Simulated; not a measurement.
`C[O][Al]([NH2])[SiH3]` + `O[Si]S` → `[SiH3]O[Si]S` + `C[O][AlH][NH2]`  (cleavage of the Si–Al bond)

Program: an electronic-structure code. Geometries: PBE0-D4/def2-TZVP. ΔE: electronic, gas phase. CBS: MP2 limit from def2 TZ/QZ plus the TZ coupled-cluster correction, frozen cores. This one scheme is used for every species. DFT in def2-TZVPP. B3LYP here is the variant with VWN-RPA as its local correlation; programs differ in this. Each species was taken in one conformer, which may not be the lowest.

(1) Is it downhill or uphill in electronic energy at CCSD(T)/CBS, and by how much? (Estimate.)

(2) What do these levels give: ωB97X-V, B2PLYP, PBE, PBE0, B3LYP, CCSD/def2-TZVPP? (Estimate.)

Largest T1 diagnostic among the species: 0.015.

Results:

(1) The calculation gave: Downhill: ΔE = -0.94 eV.

(2) Computed: ωB97X-V -0.93, B2PLYP -1.00, PBE -0.66, PBE0 -0.76, B3LYP -0.95, CCSD/def2-TZVPP -0.97 eV.

From PBE to PBE0 (25 % exact exchange), in def2-TZVPP and without D4, ΔE moves by −0.09 eV. In def2-TZVPP, CCSD(T) changes the Hartree–Fock value by +0.28 eV (the triples alone add +0.04 eV) and MP2 changes it by +0.18 eV.

Wall times of runs on species here (5 to 13 atoms): PBE0-D4/def2-TZVPP single point (4 runs), 2 to 5.5 s each on 2 to 4 threads; PBE0-D4/def2-TZVP vibrational analysis (2 runs), 64 s to 2.2 min each on 2 threads. They ran on AMD EPYC 7R13 or Arm Neoverse V1 (where recorded). Some hosts were shared with other jobs. The program was a development build.
